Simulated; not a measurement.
Values are calculated unless marked as measured or tabulated.
Polarisability of the francium ion Fr7+, [Hg], at imaginary frequency. Level of theory: scalar-relativistic Kohn-Sham, LDA (Slater exchange, Perdew-Wang correlation), spin-polarised, spherical densities, finite nucleus; Fermi nuclear charge, rms radius 5.6951 fm (a radial shooting solver on a logarithmic mesh with Libxc functionals). Response by self-consistent Sternheimer equations with the Hartree and adiabatic LDA kernel, the relativistic mass of each level held fixed and spin-orbit coupling left out.

| w (hartree) | alpha1(iw) (bohr^3) | alpha2(iw) (bohr^5) |
|---|---|---|
| 0.00266 | 3.741 | 5.535 |
| 0.0143 | 3.740 | 5.534 |
| 0.0360 | 3.737 | 5.533 |
| 0.0697 | 3.726 | 5.527 |
| 0.118 | 3.698 | 5.513 |
| 0.186 | 3.638 | 5.481 |
| 0.280 | 3.519 | 5.415 |
| 0.413 | 3.303 | 5.282 |
| 0.605 | 2.955 | 5.026 |
| 0.892 | 2.474 | 4.555 |
| 1.35 | 1.918 | 3.775 |
| 2.12 | 1.352 | 2.707 |
| 3.59 | 0.8043 | 1.582 |
| 6.94 | 0.3441 | 0.6695 |
| 17.5 | 0.08837 | 0.1464 |

Static values: alpha1 = 3.741 bohr^3 (0.5544 angstrom^3; uncoupled 6.673), alpha2 = 5.535 bohr^5, alpha3 = 20.67 bohr^7. C6 = 15.78, C8 = 138.4, triple-dipole C9 = 39.38 atomic units. One-pole (London) frequency 4 C6 / (3 alpha1^2) = 1.503 hartree, against 3.790 for minus the highest occupied eigenvalue.

The run behind this took 1.5 s of wall time on one thread (processor not recorded).
